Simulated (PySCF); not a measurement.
Intended: C3H10OSi, charge -1, doublet, at a GFN2-xTB geometry (a state made from the parent by changing its charge; the spin is typed, not shown lowest) (in this run its highest filled SCF level lies above zero, so its values depend strongly on the basis, on diffuse functions most of all), PySCF with HF/STO-3G.

The PySCF input:
```python
from pyscf import gto, scf

mol = gto.M(
    atom='''
C     0.25810500    1.61005659   -1.27897079
Si   -0.12363230   -0.09155022   -0.29900619
C    -0.73203227   -1.88819897    0.47322274
C     1.69252362   -0.29976757    0.36371436
O    -1.09534832    0.79712445    0.79603221
H     0.96028164    1.45565335   -2.09936028
H     0.69243198    2.35867756   -0.61303408
H    -0.64626722    2.04413102   -1.70290150
H    -0.51617590   -1.96135055    1.54630561
H    -0.23942836   -2.73445673   -0.00574898
H    -1.80812858   -2.03778082    0.35411092
H     2.42167298    0.09159140   -0.34512197
H     1.84613086    0.23840435    1.30320670
H     1.95014350   -1.34242788    0.54781154
H    -1.47860015    0.25972567    1.48476329
''',
    basis='sto-3g',
    charge=0,
    spin=1,
    verbose=5,
)

mf = scf.UHF(mol)
mf.kernel()
```

Output, abridged:

```
Traceback (most recent call last):
  File "input.py", line 3, in <module>
  File "site-packages/pyscf/gto/mole.py", line 119, in M
  File "site-packages/pyscf/gto/mole.py", line 2604, in build
  File "site-packages/pyscf/gto/mole.py", line 2392, in nelec
RuntimeError: Electron number 50 and spin 1 are not consistent
Note mol.spin = 2S = Nalpha - Nbeta, not 2S+1
```

Q: What went wrong, and how is it mended?

A: The charge was typed as 0. The program stops before any SCF cycle: `RuntimeError: Electron number 50 and spin 1 are not consistent`. Mend: charge=-1.
```diff
     basis='sto-3g',
-    charge=0,
+    charge=-1,
     spin=1,
```
The mended run converges to -477.27659 Eh.
